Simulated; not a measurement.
`CN1BC1F`, 10 atoms. The species carries charge 0 and has multiplicity 1. All runs use 2 threads of an AMD EPYC on a shared host. Correlated methods freeze the cores.

How many basis functions does each run have, and how long does it take? RKS PBE0-D4/def2-TZVP relaxation (7 steps); direct RPA on PBE orbitals/def2-TZVPP energy; RKS ωB97M-V/def2-SVP energy; RKS ωB97M-V/def2-TZVPP energy and forces; RKS BHLYP-D4/def2-TZVPP energy; RKS B97M-V/def2-TZVPP energy; RKS PBE0-D4/def2-QZVPP energy; RHF-CCSD(T)/def2-SVP energy; RKS B2PLYP (frozen core)/def2-TZVPP energy; RHF-CCSD(T)/def2-TZVPP energy; RKS ωB97M-V/def2-QZVPP energy; RKS PBE0-D4/def2-SVP energy. (Best estimate.)

The program gave: Other jobs shared the machine, so times are rough.

```
                                level                   job  functions  wall time  peak host memory (GiB)
                 RKS PBE0-D4/def2-SVP                energy         95        3 s                    0.19
                 RKS ωB97M-V/def2-SVP                energy         95       11 s                    0.26
              RKS BHLYP-D4/def2-TZVPP                energy        225       12 s                    0.45
direct RPA on PBE orbitals/def2-TZVPP                energy        225       18 s                     0.5
                 RHF-CCSD(T)/def2-SVP                energy         95       19 s                    0.41
  RKS B2PLYP (frozen core)/def2-TZVPP                energy        225       20 s                    0.54
                RKS B97M-V/def2-TZVPP                energy        225       24 s                    0.31
               RKS PBE0-D4/def2-QZVPP                energy        435       27 s                     1.1
               RKS ωB97M-V/def2-TZVPP     energy and forces        225       32 s                    0.65
               RKS ωB97M-V/def2-QZVPP                energy        435       52 s                     1.4
                RKS PBE0-D4/def2-TZVP  relaxation (7 steps)        185       82 s                    0.41
               RHF-CCSD(T)/def2-TZVPP                energy        225    6.2 min                     3.8
```
